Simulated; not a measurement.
At III, 83 electrons, occupied as [Xe] 4f13 5d10 6s2 6p4 (not the ground configuration). Calculated with a radial shooting solver on a logarithmic mesh with Libxc functionals: scalar-relativistic Kohn-Sham, r2SCAN, spin-unpolarised, spherical densities, finite nucleus; meta-GGA in the generalised Kohn-Sham scheme; Fermi nuclear charge, rms radius 5.5391 fm.

Normalised radial functions P(r) = r R(r), r in bohr:

```
   r/bohr * 5d (the largest magnitude, 1.1, reaches the edge; | marks zero)
 0.001685                             *
 0.002265                             *
 0.003046                             *
 0.004128                             *
 0.005549                             *
 0.007461                             *
  0.01011                             *
  0.01359                             *
  0.01828                             |*
  0.02477                             |*
   0.0333                             |  *
  0.04478                             |    *
  0.06068                             |      *
  0.08159                             |         *
   0.1097                             |        *
   0.1487                             |    *
   0.1999                        *    |
   0.2687                *            |
   0.3642                 *           |
   0.4896                             *
   0.6583                             |                 *
   0.8922                             |                          *
      1.2                             |                      *
    1.613                             |             *
    2.186                             |    *
    2.939                             |*
    3.951                             *
    5.354                             *
    7.199                             *
```

5d: eigenvalue -67.155 eV, 2 radial nodes at r = 0.174, 0.486 bohr, <r> = 1.08 bohr, 90 % of the charge inside 1.59 bohr.

Time and hardware: the run behind this needed 0.18 s of wall time on one thread (processor not recorded).
